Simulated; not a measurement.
Breaking the B1–H2 bond in BH6N (SMILES B.N) (multiplicity 1 held, fragments rigid). Energies count from the point at 1.208 Å.
Geometry at that point (charge 0, multiplicity 1):
```xyz
8

B      0.241     0.716     0.541
H      1.061     0.267     1.307
H      0.690     1.543    -0.217
H     -0.785     1.060     1.079
N     -0.189    -0.561    -0.424
H     -0.582    -1.318     0.128
H      0.617    -0.925    -0.925
H     -0.883    -0.280    -1.110
```

Restricted levels (R-, RO-) in cc, def2 and unpolarised 6-31G sets keep to the state of the molecule at rest. Unrestricted levels (U-) break spin symmetry where that is lower. Active spaces are followed from a long bond inwards. Curves can end on different states.

Correlated levels freeze the cores.

The values were computed with Gaussian orbitals.

### Question
What is the computed energy at R = 3.866 Å (U-HF/cc-pVDZ)?

### Answer
85.3 kcal/mol

### Question
Estimate the energy at R = 3.866 Å that FIC-MRCISD+Q on CASSCF(2,2)/cc-pVDZ returns for this input.

### Answer
103.5 kcal/mol

### Question
Predict the energy at R = 3.866 Å from R-SCS-MP2/cc-pVDZ.

### Answer
134.9 kcal/mol

Doubts at one or more of the structures used: a spin-contaminated determinant (U-HF/cc-pVDZ); a restricted determinant that unrestricted orbitals would lower (R-SCS-MP2/cc-pVDZ).
